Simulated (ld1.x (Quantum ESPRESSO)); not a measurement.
# berkelium (Bk): PAW pseudisation with PBEsol, scalar-relativistic reference atom.

```
Element                 : Bk (Z = 97)
Generator               : ld1.x (Quantum ESPRESSO) 7.5
Type                    : PAW
Functional              : PBEsol
Relativity              : scalar-relativistic
Frozen core             : [Xe] 4f14 5d10
Valence charge          : 19
Reference configuration : 5f9 6s2 6p6 6d0 7s1 7p0 (charge +1)
Partial waves           : 6s (bound): rcut 2.10, rcutus 2.20 bohr; 7s (bound): rcut 2.10, rcutus 2.20 bohr; 6p (bound): rcut 2.15, rcutus 2.50 bohr; 7p (bound, empty): rcut 2.15, rcutus 2.50 bohr; 6d (bound, empty): rcut 2.60, rcutus 3.00 bohr; 6d channel at 0.9 Ry: rcut 2.60, rcutus 3.00 bohr; 5f (bound): rcut 0.90, rcutus 1.10 bohr; 5f channel at 0.05 Ry: rcut 0.90, rcutus 1.10 bohr
Local potential         : all-electron potential smoothed inside 2.90 bohr (lloc = -2)
Core correction         : Bessel-smoothed model core inside 0.55 bohr
Augmentation charge     : PSQ, radius 0.85 bohr
```

* Cutoffs needed: 160 Ry and 260 Ry (the cutoffs (Ry, on a coarse ladder) from which the occupation-weighted sum of valence levels, in a spherical-Bessel basis at the reference potential, stays within 10 and 1 mRy of its value at 400 Ry)
* Ghost test: no extra level below or beside the all-electron valence levels (s, p, d, f tested) (spherical-Bessel basis up to 400 Ry, 20 bohr box)
* Configuration tests: test run stopped at test 4 of 7 (negative rho)
* Lowest eigenvalue of the overlap operator: 0.10 (p channel)
* Density cutoff estimated by the generator: 962 Ry

Time and hardware: the run behind this took 2.6 s of wall time on one thread (processor not recorded).
